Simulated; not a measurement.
Reactions of C2H7ClGe (`[CH3][GeH]([CH3])[Cl]`).

Program: an electronic-structure code. Geometries: PBE0-D4/def2-TZVP. ΔE: electronic, gas phase. CCSD(T)/CBS adds triple-zeta CCSD(T) − MP2 to the extrapolated MP2 energy (def2 sets, frozen cores). This one scheme is used for every species. Functionals use def2-TZVPP. B3LYP here is the variant with VWN-RPA as its local correlation; programs differ in this. def2 core potentials past Kr. For Ge, Se, Sn outer-core shells are correlated without core-valence functions, which leaves a few kJ/mol of doubt a bond. Scalar relativity is left out up to krypton. One conformer a species, not always the lowest. Close contacts that the SMILES don't draw, and that count in the energies: Se···Al 2.74 Å in `[OH][Al]([F])[CH2][SeH]`.

| reaction | CCSD(T)/CBS(def2) (kJ/mol) |
| --- | --- |
| `[CH3][GeH]([CH3])[Cl]` + `C#C` → `C#[C][GeH]([CH3])[CH3]` + HCl | 62 |
| `[CH3][GeH]([CH3])[Cl]` + `[OH][Al]([F])[CH2][SeH]` → `[CH3][GeH]([Cl])[SeH]` + `C[CH2][Al]([OH])[F]` | ? |
| `[CH3][GeH]([CH3])[Cl]` + `N=C(F)[SiH3]` → `[CH3][Ge]([CH3])([F])[Cl]` + `N=C[SiH3]` | -108 |
| `[CH3][GeH]([CH3])[Cl]` + `C[O][Al]([OH])[F]` → `C[O][Al]([F])[O]C` + `[CH3][GeH2][Cl]` | 110 |
| `[CH3][GeH]([CH3])[Cl]` + `B[CH2][SnH2][Cl]` → `[CH3][GeH]([Cl])[Cl]` + `B[CH2][SnH2][CH3]` | 25 |
| `[CH3][GeH]([CH3])[Cl]` + `C#C[SiH2]C[SiH3]` → `C#[C][GeH]([CH3])[CH3]` + `[SiH3]C[SiH2]Cl` | 1 |
| `[CH3][GeH]([CH3])[Cl]` + `CCC` → `[CH3][GeH2][Cl]` + `CC(C)C` | ? |
| `[CH3][GeH]([CH3])[Cl]` + `BC(C)F` → `[BH2][GeH]([CH3])[CH3]` + `CC(F)Cl` | 145 |
| `[CH3][GeH]([CH3])[Cl]` + `[F][Al]([Cl])[SeH]` → `C[Se][Al]([F])[Cl]` + `[CH3][GeH2][Cl]` | 51 |
| `[CH3][GeH]([CH3])[Cl]` + `[F][AlH][SH]` → `C[S][AlH][F]` + `[CH3][GeH2][Cl]` | ? |

Problem. Fill in the missing values. (Best estimate.)

Solution. The calculation gave: `[CH3][GeH]([CH3])[Cl]` + `[OH][Al]([F])[CH2][SeH]` → `[CH3][GeH]([Cl])[SeH]` + `C[CH2][Al]([OH])[F]`: -49.6 kJ/mol; `[CH3][GeH]([CH3])[Cl]` + `CCC` → `[CH3][GeH2][Cl]` + `CC(C)C`: +34.5 kJ/mol; `[CH3][GeH]([CH3])[Cl]` + `[F][AlH][SH]` → `C[S][AlH][F]` + `[CH3][GeH2][Cl]`: +61.9 kJ/mol.

Largest T1 diagnostic: 0.014, for `N=C(F)[SiH3]`.

Wall times of runs on species here (2 to 14 atoms): PBE0-D4/def2-TZVPP single point (27 runs), 0.2 to 9 s each on 2 to 4 threads, plus one NVIDIA H100 GPU for one of the runs; PBE0-D4/def2-TZVP relaxation (27 runs), 0.65 s to 2.1 min each on 2 to 4 threads, plus one NVIDIA H100 GPU for 2 of the runs; CCSD(T)/def2-TZVPP single point (26 runs), 0.25 s to 4.3 min each on 2 to 4 threads, plus one NVIDIA H100 GPU for 4 of the runs; PBE0-D4/def2-TZVP vibrational analysis (21 runs), 1.5 s to 4 min each on 2 to 4 threads. They ran on various AMD EPYC, Arm Neoverse and Intel Xeon processors (where recorded). Some hosts and some GPUs were shared with other jobs. The program was a development build.
